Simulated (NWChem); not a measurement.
```csv
,SMILES,formula,geometry optimised at
A,CC(F)=C=CF,C4H4F2,PBE0/def2-SVP
B,C=C(F)/C=C\F,C4H4F2,PBE0/def2-SVP
C,O=C1OCCO1,C3H4O3,B3LYP/6-31G* (spherical d)
D,C=C(F)C(=C)F,C4H4F2,PBE0/def2-SVP
```

Question: Rank by dipole moment, lowest first, as NWChem gives it at PBE0/def2-SVP. Flexible species stand in one conformer each, which need not be the lowest.

Answer: D (0.00 D), A (2.10 D), B (2.41 D), C (5.40 D)
